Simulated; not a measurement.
The numbers below are computed, except where a source is named.
All-electron atom: the thallium ion Tl+ in [Hg].

Code: a radial shooting solver on a logarithmic mesh with Libxc functionals. Model: scalar-relativistic Kohn-Sham, revPBE, spin-polarised, spherical densities, point nucleus.

Energy parts (hartree):
total: -20246.1662
kinetic: 22812.7758
electron-nucleus: -50479.6869
Hartree: 7799.3046
exchange-correlation: -378.5597

Orbitals (lengths in bohr, moments of r in powers of bohr; r(max) is where P^2 peaks):
[
 {"orbital": "1s", "occ.": "2", "eigenvalue (hartree)": "-3147.505", "<r^4>": "3.750e-07", "r(max)": "0.01003", "<r>": "0.01631", "<1/r>": "99.55"},
 {"orbital": "2s", "occ.": "2", "eigenvalue (hartree)": "-560.6201", "<r^4>": "0.00005443", "r(max)": "0.05812", "<r>": "0.06873", "<1/r>": "23.36"},
 {"orbital": "2p", "occ.": "6", "eigenvalue (hartree)": "-482.0922", "<r^4>": "0.00004489", "r(max)": "0.04833", "<r>": "0.06235", "<1/r>": "20.59"},
 {"orbital": "3s", "occ.": "2", "eigenvalue (hartree)": "-134.0186", "<r^4>": "0.001957", "r(max)": "0.1639", "<r>": "0.1775", "<1/r>": "8.656"},
 {"orbital": "3p", "occ.": "6", "eigenvalue (hartree)": "-111.4231", "<r^4>": "0.002176", "r(max)": "0.1638", "<r>": "0.1793", "<1/r>": "7.850"},
 {"orbital": "3d", "occ.": "10", "eigenvalue (hartree)": "-88.05181", "<r^4>": "0.001671", "r(max)": "0.1334", "<r>": "0.1624", "<1/r>": "7.374"},
 {"orbital": "4s", "occ.": "2", "eigenvalue (hartree)": "-30.12037", "<r^4>": "0.04311", "r(max)": "0.3688", "<r>": "0.3916", "<1/r>": "3.721"},
 {"orbital": "4p", "occ.": "6", "eigenvalue (hartree)": "-22.71604", "<r^4>": "0.05789", "r(max)": "0.3890", "<r>": "0.4176", "<1/r>": "3.349"},
 {"orbital": "4d", "occ.": "10", "eigenvalue (hartree)": "-14.04692", "<r^4>": "0.07860", "r(max)": "0.3954", "<r>": "0.4398", "<1/r>": "3.008"},
 {"orbital": "4f", "occ.": "14", "eigenvalue (hartree)": "-4.45433", "<r^4>": "0.1373", "r(max)": "0.3580", "<r>": "0.4676", "<1/r>": "2.605"},
 {"orbital": "5s", "occ.": "2", "eigenvalue (hartree)": "-5.07838", "<r^4>": "1.075", "r(max)": "0.8079", "<r>": "0.8773", "<1/r>": "1.550"},
 {"orbital": "5p", "occ.": "6", "eigenvalue (hartree)": "-3.06196", "<r^4>": "1.975", "r(max)": "0.9048", "<r>": "1.008", "<1/r>": "1.321"},
 {"orbital": "5d", "occ.": "10", "eigenvalue (hartree)": "-0.83426", "<r^4>": "8.997", "r(max)": "1.115", "<r>": "1.382", "<1/r>": "0.9518"},
 {"orbital": "6s", "occ.": "2", "eigenvalue (hartree)": "-0.59528", "<r^4>": "65.08", "r(max)": "2.044", "<r>": "2.387", "<1/r>": "0.5332"}
]

The highest occupied level is 6s at -16.198 eV. For comparison, the ionisation energy in NIST's Atomic Spectra Database is 20.428 eV (measured). In exact Kohn-Sham theory the highest level is minus the ionisation energy, but local and semilocal functionals leave it too shallow, through self-interaction and a potential that decays too fast; potentials with the right tail come closer.

Beside tabulated values, note that scalar-relativistic runs lack spin-orbit coupling.

Cost: the run behind this took 0.33 s of wall time on one thread (processor not recorded).
